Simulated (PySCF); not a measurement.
**Dipole moment and polarisability of `CC#Cc1cncnc1`**

Species: C7H6N2.
Structure used (GFN2-xTB), in Å, numbered top down from 1:
```
atom  x, y, z in Å
C1    -3.466    0.142   -0.095
C2    -2.025    0.084   -0.058
C3    -0.823    0.036   -0.024
C4     0.584   -0.022    0.014
C5     1.285   -1.232   -0.047
N6     2.603   -1.283   -0.013
C7     3.246   -0.133    0.084
N8     2.697    1.068    0.153
C9     1.379    1.126    0.118
H10   -3.878   -0.319    0.802
H11   -3.799    1.178   -0.147
H12   -3.837   -0.394   -0.968
H13    0.765   -2.178   -0.126
H14    4.327   -0.177    0.110
H15    0.936    2.112    0.175
```

Level: CAM-B3LYP/def2-SVPD (PySCF), static field, nuclei fixed, core orbitals frozen in the response. The polarisability tensor in these axes (au):

```
x   152.44  -2.68   2.66
y    -2.68  82.93   1.87
z     2.66   1.87  54.95
```

Diagonalise the tensor; give its mean and Δα, where Δα² is half the sum of the squared differences of the eigenvalues.

Principal values 54.74, 82.96 and 152.61 au; mean 96.77 au = 14.34 Å³ = 15.96 × 10⁻⁴⁰ C²·m²/J; Δα = 87.25 au (90 % of the mean).

What is the dipole moment, and where does it point?

(-3.34, 0.13, -0.09) D, 3.35 D in size, pointing from the negative to the positive side. Measured along this direction, the outermost atoms are H14 at the negative end and H11, H12 and H10 at the positive end.

Find the Langevin capture rate constant for H3O+ (19.018 u) meeting this molecule (118.053 u), k = 2.342 × 10⁻⁹ cm³/s × √(α in Å³ / reduced mass in u).

The reduced mass is 16.38 u, so k = 2.19 × 10⁻⁹ cm³/s. The formula leaves out the permanent dipole, which adds to the capture rate.

Refractivity n − 1 of an ideal gas of it at 273.15 K and 1 atm, from the electronic α?

N = p/kT = 2.6868 × 10¹⁹ cm⁻³, so n − 1 = 2π × N × 14.34 × 10⁻²⁴ cm³ = 2421 × 10⁻⁶ at long wavelengths, for an ideal gas.

Estimate the molar refractivity from the static electronic polarisability.

Lorentz–Lorenz: R = (4π/3)N_A α = 2.5225 cm³/(mol·Å³) × 14.34 Å³ = 36.2 cm³/mol, in the limit of long wavelengths.

In TDDFT the mean static polarisability is Σ f/ω² over all singlet excitations (ω in hartree). How much of it do the 8 lowest give? Their energies (eV) and oscillator strengths: 4.51, 0.0056; 4.53, 0.0000; 5.25, 0.0382; 5.33, 0.4032; 5.66, 0.0001; 6.07, 0.0000; 6.09, 0.0033; 6.44, 0.0004.

They add up to 11.83 au, 12.2 % of the 96.77 au; the largest single term is 10.53 au, from the state at 5.33 eV. Terms in order: 0.20, 0.00, 1.03, 10.53, 0.00, 0.00, 0.07, 0.01 au. Higher excitations give the rest. The strengths listed sum to 0.451.

Geometry: GFN2-xTB; no solvent, vibrations or thermal averaging.

Run time: the TDDFT CAM-B3LYP/def2-SVPD run behind this (15 atoms in its input) needed 80 s of wall time on one thread (processor not recorded).
